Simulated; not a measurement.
Reactions of C₇H₁₉NSn (`CC[N](CC)[Sn]([CH3])([CH3])[CH3]`).

Calculated with an electronic-structure code (gas phase, PBE0-D4/def2-TZVP geometries, no zero-point term in ΔE). CBS: MP2 limit from def2 TZ/QZ plus the TZ coupled-cluster correction, frozen cores. This one scheme is used for every species, atoms too. No spin–orbit coupling; open shells (•) take unrestricted orbitals. Spin–orbit coupling would lower the free atoms: a little for C; strongly for Sn. Elements past krypton have def2 core potentials. For Sn outer-core shells are correlated without core-valence functions, so the limit isn't a true one: a few kJ/mol of doubt a bond, and 10 to 20 or more in all where bonds break to atoms. Each species was taken in one conformer, which may not be the lowest.

Question: Order these by ΔE at CCSD(T)/CBS, lowest first. (An estimate is asked.)
A. `CC[N](CC)[Sn]([CH3])([CH3])[CH3]` + HCl → `[CH3][Sn]([CH3])([CH3])[Cl]` + diethylamine
B. `CC[N](CC)[Sn]([CH3])([CH3])[CH3]` → 7 C• + 19 H• + N• + Sn•
C. `CC[N](CC)[Sn]([CH3])([CH3])[CH3]` + H₂ → `[CH3][SnH]([CH3])[CH3]` + diethylamine
D. `CC[N](CC)[Sn]([CH3])([CH3])[CH3]` + CH₄ → tetramethyltin + diethylamine

Answer: A (-114.7 kJ/mol), C (-15.2 kJ/mol), D (+21.2 kJ/mol), B (+10528.2 kJ/mol).

Largest T1 diagnostic: 0.011, for Sn•.

Wall times of runs on species here: PBE0-D4/def2-TZVP vibrational analysis (6 runs), 0.15 s to 4 min each. They ran on 2 to 4 threads of AMD EPYC 7R13 or Arm Neoverse V2 (where recorded), plus one NVIDIA H100 GPU for one of the runs. Some shared hosts and GPUs; development build.
